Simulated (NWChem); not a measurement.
```json
[
 {"": "A", "SMILES": "[NH3]->[AuH]", "formula": "AuNH4", "geometry optimised at": "PBE0/def2-SVP"},
 {"": "B", "SMILES": "[I][Sn]([F])([F])[F]", "formula": "SnIF3", "geometry optimised at": "PBE0/def2-SVP"},
 {"": "C", "SMILES": "O[Te]S", "formula": "H2TeSO", "geometry optimised at": "PBE0/def2-SVP"},
 {"": "D", "SMILES": "[OH][Ge]([F])([F])[Cl]", "formula": "GeHOClF2", "geometry optimised at": "PBE0/def2-SVP"}
]
```

**Question.** Rank by dipole moment, lowest first, as NWChem gives it at MPW1K/def2-SVP; def2 core potentials past Kr. Flexible species stand in one conformer each, which need not be the lowest.

**Answer.** C (0.95 D), D (1.52 D), B (3.26 D), A (6.34 D)
